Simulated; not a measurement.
All-electron atom: Pb in [Hg] 6p2. All-electron calculation, scalar-relativistic Kohn-Sham, BLYP, spin-polarised, spherical densities, finite nucleus; open shells are filled with parallel spins first (spin-orbit coupling, left out, can overturn this in heavy ions); Fermi nuclear charge, rms radius 5.5012 fm. Program: a radial shooting solver on a logarithmic mesh with Libxc functionals.

Radial electron density D(r) = 4 pi r^2 rho(r):

r (bohr)  D(r) (e/bohr)   spin D(r)
0.001141          14.94  -0.0000373
0.001571          23.25  -0.0000550
0.002146          34.85  -0.0000746
0.002932          50.42  -0.0000868
0.004005          69.56  -0.0000629
0.005471          90.00   0.0000696
0.007475          107.0    0.000473
0.01029           114.7     0.00150
0.01406           110.1     0.00358
0.01921           102.0     0.00704
0.02625           108.4      0.0110
0.03586           135.8      0.0120
0.04899           155.6     0.00557
0.06746           137.4    -0.00355
0.09216           122.0     0.00382
0.1259            143.1      0.0202
0.172             127.0     0.00599
0.235             83.64     0.00682
0.321             94.93      0.0379
0.4421            80.41   -0.000737
0.604             38.73      0.0555
0.8251            25.84      0.0933
1.127             17.91     -0.0382
1.54              8.470       0.153
2.121             3.568       0.616
2.897             1.568       0.723
3.958            0.5891       0.435
5.407            0.1546       0.141
7.387           0.02311      0.0227
10.09          0.001563     0.00156

D(r) has 4 maxima, at r = 0.0105, 0.0498, 0.137, 0.353 bohr, and minima at 0.0206, 0.0885, 0.251 bohr, inside which lie 1.88, 11.01, 30.04 electrons.

Time and hardware: the run behind this took 0.31 s of wall time on one thread (processor not recorded).
